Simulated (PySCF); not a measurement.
CH3Se2 (SMILES C[Se][Se]), doublet, at a GFN2-xTB geometry. Base run: CAMB3LYP/def2-SV(P) run with PySCF.

Here is a job for PySCF.
```python
from pyscf import gto, scf, dft

mol = gto.M(
    atom='''
C    -2.115472   -0.418797    0.074881
Se   -0.554195    0.772414   -0.092372
Se    1.138492   -0.643262    0.069978
H    -2.072655   -0.923079    1.036731
H    -3.009808    0.192204    0.006492
H    -2.090800   -1.147513   -0.731129
''',
    basis='def2-sv(p)',
    charge=0,
    spin=1,
    verbose=4,
)

mf = dft.UKS(mol)
mf.xc = 'camb3lyp'
mf.kernel()
mf.analyze()
```

Each row names what was changed in the base input (with any setting that the change needs).

| change | ΔE vs base (eV) | <S^2> | SCF cycles | dipole (D) | outcome |
|---|---|---|---|---|---|
| base | 0.00 | 0.754 | 12 | 2.14 | converged |
| charge = 1; multiplicity = 1 | 8.66 | 0.000 | 11 | - | converged |
| charge = 2; multiplicity = 2; reference = restricted open-shell | [?] | 0.750 | 12 | - | converged |
| charge = 2; multiplicity = 2 | - | - | 50 | - | not converged |
| charge = 1; multiplicity = 3; reference = restricted open-shell | 8.73 | 2.000 | 12 | - | converged |
| charge = 0; multiplicity = 6; reference = restricted open-shell | 10.01 | 8.750 | 11 | 1.57 | converged |
| charge = -1; multiplicity = 1 | -1.26 | 0.000 | 10 | - | converged |
| charge = 0; multiplicity = 6 | [?] | [?] | 13 | [?] | converged |
| reference = restricted open-shell | [?] | 0.750 | 11 | [?] | converged |
| charge = 0; multiplicity = 4 | 3.76 | 3.757 | 13 | 1.78 | converged |
| charge = 1; multiplicity = 3 | 8.68 | 2.006 | 13 | - | converged |

Question: What belongs in the gaps?

Answer: 
- charge = 2; multiplicity = 2; reference = restricted open-shell, ΔE vs base (eV): 24.05
- charge = 0; multiplicity = 6, ΔE vs base (eV): 9.93
- charge = 0; multiplicity = 6, <S^2>: 8.756
- charge = 0; multiplicity = 6, dipole (D): 1.53
- reference = restricted open-shell, ΔE vs base (eV): 0.03
- reference = restricted open-shell, dipole (D): 2.13

Open shells are given as the SCF converged; they aren't shown to be the lowest states, and a large step between rows can be another state.

All states are at the same geometry, so the differences are vertical. Another spin state of an ion may lie lower. Anions depend strongly on diffuse functions, and one that lies above the neutral species isn't bound at this level. A row whose <S^2> is well above S(S+1) is a mixture of spin states.
